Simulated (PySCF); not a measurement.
Order these species by their calculated properties.

Each SMILES stands for a single optimised conformer of the isolated species, non-relativistic unless stated. Electronic properties by PySCF.

Dipoles, sizes and rotational constants follow the conformer. The torsions of the flexible species, by atom-mapped SMILES:
- `[F:1][C@H:2]([Cl:3])[SiH2:4][CH2:5][CH:6]1[CH2:7][CH2:8]1`: F1–C2–Si4–C5 63°, C2–Si4–C5–C6 -172°, Si4–C5–C6–C7 -83°
- `[CH3:1][C:2](=[S:3])[C@@H:4]1[CH2:5][C@@H:6]1[O:7][SiH3:8]`: C1–C2–C4–C5 17°, C5–C6–O7–Si8 -158°
- `[O:1]=[C:2]([OH:3])[C:4]#[C:5][SiH2:6][N:7]([SiH3:8])[SiH3:9]`: C5–Si6–N7–Si8 -45°, H–O3–C2–O1 0°
- `[CH3:1][C:2](=[O:3])[O:4][CH2:5]/[CH:6]=[C:7](/[Cl:8])[SiH2:9][SiH3:10]`: C1–C2–O4–C5 -179°, C2–O4–C5–C6 179°, O4–C5–C6–C7 112°, C6–C7–Si9–Si10 -83°
- `[CH3:1][CH2:2][S:3][C@@H:4]1[CH2:5][Si@@H:6]1[C:7]([CH3:8])=[O:9]`: C1–C2–S3–C4 -78°, C2–S3–C4–C5 -71°, C5–Si6–C7–C8 -26°
- `[CH3:1][C:2](=[S:3])[C@H:4]([CH3:5])[C:6](=[O:7])[CH2:8][SiH3:9]`: C1–C2–C4–C5 38°, C2–C4–C6–O7 85°, C4–C6–C8–Si9 -86°
- `[CH2:1]=[N:2][SiH2:3][C@H:4]([CH3:5])[CH2:6][CH:7]([F:8])[F:9]`: C1–N2–Si3–C4 -113°, N2–Si3–C4–C5 60°, Si3–C4–C6–C7 64°, C4–C6–C7–F8 -165°
- `[CH2:1]=[CH:2][CH2:3][CH2:4][SiH2:5][C@@H:6]([F:7])[Cl:8]`: C1–C2–C3–C4 -117°, C2–C3–C4–Si5 63°, C3–C4–Si5–C6 59°, C4–Si5–C6–F7 -69°
- `[CH:1]#[C:2][CH2:3][C@H:4]([CH2:5][C:6]#[C:7][CH3:8])[NH:9][SiH3:10]`: C2–C3–C4–C5 -174°, C3–C4–C5–C6 63°, C3–C4–N9–Si10 43°

The conformers of `C/N=C/C1=C[SiH2][C@H]2C[C@@H]1C2` and `C=C1[C@@H](CC)CS[Si@H]1O` aren't listed.

**Question.** Rank by HOMO–LUMO gap, highest first (PBE0/pcSseg-1 at GFN2-xTB geometries).
A. `CC[C@H]1CS[Si@@H](O)C1=C`
B. `F[C@H](Cl)[SiH2]CC1CC1`
C. `CC(=O)OC/C=C(/Cl)[SiH2][SiH3]`
D. `O=C(O)C#C[SiH2]N([SiH3])[SiH3]`
E. `CC(=S)[C@H](C)C(=O)C[SiH3]`
F. `C/N=C/C1=C[SiH2][C@H]2C[C@@H]1C2`
G. `S([C@H]1[Si@H](C1)C(=O)C)CC`
H. `CC(=S)[C@@H]1C[C@@H]1O[SiH3]`

**Answer.** B (8.11 eV), C (6.51 eV), A (6.14 eV), D (5.94 eV), F (5.33 eV), G (5.05 eV), H (4.31 eV), E (4.16 eV).

**Question.** Rank by dipole moment, lowest first (PBE0/pcSseg-1 at GFN2-xTB geometries).
A. `C=CCC[SiH2][C@@H](F)Cl`
B. `CC(=S)[C@H](C)C(=O)C[SiH3]`
C. `[SiH2](N=C)[C@@H](CC(F)F)C`
D. `F[C@H](Cl)[SiH2]CC1CC1`

**Answer.** B (1.69 D), A (1.90 D), D (2.09 D), C (3.36 D).

**Question.** Rank by smallest rotational constant, lowest first (GFN2-xTB).
A. `CC(=O)OC/C=C(/Cl)[SiH2][SiH3]`
B. `C=N[SiH2][C@H](C)CC(F)F`
C. `C#CC[C@H](CC#CC)N[SiH3]`
D. `CCS[C@@H]1C[Si@@H]1C(C)=O`
E. `CC(=S)[C@H](C)C(=O)C[SiH3]`

**Answer.** A (0.349 GHz), C (0.452 GHz), D (0.525 GHz), E (0.624 GHz), B (0.799 GHz).

**Question.** By how much do the two ends of that ranking differ?

**Answer.** By 0.450 GHz, between `C=N[SiH2][C@H](C)CC(F)F` and `CC(=O)OC/C=C(/Cl)[SiH2][SiH3]`.

**Question.** Rank by HOMO energy, highest first (PBE0/pcSseg-1 at GFN2-xTB geometries).
A. `C=N[SiH2][C@H](C)CC(F)F`
B. `C#CC[C@H](CC#CC)N[SiH3]`
C. `S=C(C)[C@H]1[C@H](C1)O[SiH3]`
D. `C(=S)([C@@H](C(=O)C[SiH3])C)C`
E. `CC(=O)OC/C=C(/Cl)[SiH2][SiH3]`
F. `C1CC1C[SiH2][C@@H](Cl)F`
G. `C=C1[C@@H](CC)CS[Si@H]1O`

**Answer.** C (-6.11 eV), D (-6.45 eV), B (-6.71 eV), G (-6.81 eV), A (-7.23 eV), E (-7.55 eV), F (-7.82 eV).

Run times: 11 timed runs behind this (PBE0/pcSseg-1 NMR shielding; inputs of 18 to 23 atoms) took 34 s to 3.7 min of wall time each (median 84 s), on one thread of various Arm Neoverse and Intel Xeon processors. The hosts were shared with other jobs.
